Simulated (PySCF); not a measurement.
ethylene glycol (C2H6O2), singlet, geometry from GFN2-xTB. Base run: PBE/def2-SVP (PySCF).

Geometry (Å):
```xyz
10

O      1.3886    -0.5066     0.0219
C      0.6316     0.6684    -0.1984
C     -0.8096     0.2357    -0.4710
O     -1.3763    -0.4034     0.6408
H      2.3022    -0.2674     0.2037
H      0.6575     1.3137     0.6900
H      1.0170     1.2285    -1.0604
H     -1.4283     1.1103    -0.6812
H     -0.8163    -0.4307    -1.3451
H     -0.7626    -1.0997     0.9070
```
All else is at PySCF's defaults.

Each row names what was changed in the base input (with any setting that the change needs).

```
change                                                                                   basis functions      E (Eh)  HOMO (eV)  HOMO-LUMO gap (eV)  dipole (D)
---------------------------------------------------------------------------------------  ---------------  ----------  ---------  ------------------  ----------
base                                                                                                  86  -229.80533      -5.66                6.24        2.39
basis = cc-pVTZ-DK; relativity = spin-free X2C; nucleus = Gaussian (with nucmod='G')                 204  -230.20860      -5.95                6.03        2.32
basis = jorge-DZP-DKH; relativity = none                                                              90  -230.00866      -5.83                6.24        2.41
basis = cc-pVTZ-DK; relativity = spin-free X2C                                                       204  -230.20863      -5.95                6.03        2.32
basis = jorge-DZP-DKH; relativity = spin-free X2C                                                     90  -230.14948      -5.82                6.23        2.40
basis = cc-pVTZ-DK; relativity = none                                                                204  -230.06592      -5.96                6.04        2.33
basis = x2c-TZVPall; relativity = spin-free X2C                                                      160  -230.21727      -6.04                5.98        2.43
basis = x2c-TZVPall; relativity = none                                                               160  -230.07501      -6.05                5.99        2.43
basis = jorge-DZP-DKH; relativity = spin-free X2C; nucleus = Gaussian (with nucmod='G')               90  -230.14945      -5.82                6.23        2.40
basis = x2c-TZVPall; relativity = spin-free X2C; nucleus = Gaussian (with nucmod='G')                160  -230.21724      -6.04                5.98        2.43
```

Totals shift with the method and basis; they matter in differences.

Basis sets contracted for a relativistic Hamiltonian are a mismatch without it, so the rows without relativity aren't non-relativistic limits. No row has spin-orbit coupling; sets with core potentials leave out the core electrons.
